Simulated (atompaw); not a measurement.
## What one change does to a pseudopotential (Ac (Z = 89), PAW (atompaw))

```
Element                 : actinium
Generator               : atompaw 4.2.0.5
Type                    : PAW
Functional              : PBE
Relativity              : scalar-relativistic
Frozen core             : [Xe] 4f14 5d10
Valence charge          : 11
Reference configuration : 5f0 6s2 6p6 6d1 7s1 7p0 (charge +1)
Partial waves           : 6s (bound): rc 2.15 bohr; 7s (bound): rc 3.00 bohr; 6p (bound): rc 2.35 bohr; 7p (bound, empty): rc 2.85 bohr; 6d (bound): rc 3.00 bohr; 6d channel at -0.15 Ry: rc 3.00 bohr; 5f (bound, empty): rc 3.00 bohr; 5f channel at 0.95 Ry: rc 1.80 bohr
Local potential         : bessel scheme, radius 2.00 bohr
Core correction         : smooth core density matched at 2.25 bohr
Augmentation charge     : gaussian compensation charge, radius 2.20 bohr; PAW radius 3.00 bohr; waves and projectors: custom polynom2 7 10 vanderbiltortho
```

All-electron outer shells of the reference configuration (PBE, scalar-relativistic, ld1.x):

```json
{"shell": "5p", "level (eV)": "-180.95", "outermost node (bohr)": "0.43", "outermost maximum (bohr)": "0.75"}
{"shell": "5d", "level (eV)": "-85.94", "outermost node (bohr)": "0.45", "outermost maximum (bohr)": "0.86"}
{"shell": "6s", "level (eV)": "-46.37", "outermost node (bohr)": "0.84", "outermost maximum (bohr)": "1.45"}
{"shell": "6p", "level (eV)": "-25.87", "outermost node (bohr)": "0.95", "outermost maximum (bohr)": "1.75"}
{"shell": "7s", "level (eV)": "-8.67", "outermost node (bohr)": "1.89", "outermost maximum (bohr)": "3.57"}
{"shell": "6d", "level (eV)": "-7.45", "outermost node (bohr)": "1.17", "outermost maximum (bohr)": "2.55"}
{"shell": "5f", "level (eV)": "-5.60", "outermost node (bohr)": "0.47", "outermost maximum (bohr)": "1.25"}
{"shell": "7p", "level (eV)": "-5.14", "outermost node (bohr)": "2.36", "outermost maximum (bohr)": "4.71"}
```

Change: local potential bessel scheme, radius 2.92 bohr.

Cutoffs: the cutoffs (Ry, on a coarse ladder) from which the occupation-weighted sum of valence levels, in a spherical-Bessel basis at the reference potential, stays within 10 and 1 mRy of its value at 400 Ry; they do not see the model core or the augmentation charge, which bear on the density cutoff.

Question: What does the change do?

Answer: The potential gets neither clearly harder nor softer (18 Ry and 30 Ry → 18 Ry and 30 Ry); the range in which the s phases agree widens (upper end -0.2 → 2.9); neither file shows a bound ghost.

```tsv
quantity	base	changed
cutoff, loose	18 Ry	18 Ry
cutoff, tight	30 Ry	30 Ry
bound ghosts	none	none
s: phases at 3.01 bohr within 0.05 rad from the reference energy up to (Ry; the scan ends near 5)	-0.2	2.9
p: phases at 3.01 bohr within 0.05 rad from the reference energy up to (Ry; the scan ends near 5)	0.3	1.0
d: phases at 3.01 bohr within 0.05 rad from the reference energy up to (Ry; the scan ends near 5)	3.0	2.8
f: phases at 3.01 bohr within 0.05 rad from the reference energy up to (Ry; the scan ends near 5)	1.5	1.5
lowest overlap eigenvalue by channel	s 0.35, p 0.31, d 0.91, f 1.00	s 0.36, p 0.36, d 0.92, f 1.00
```

 The cutoffs see the waves, projectors and local potential, not the compensation charge or the core.

Run times: of two timed runs behind this, the shorter needed 12 s of wall time and the longer 13 s, on one thread (processor not recorded).
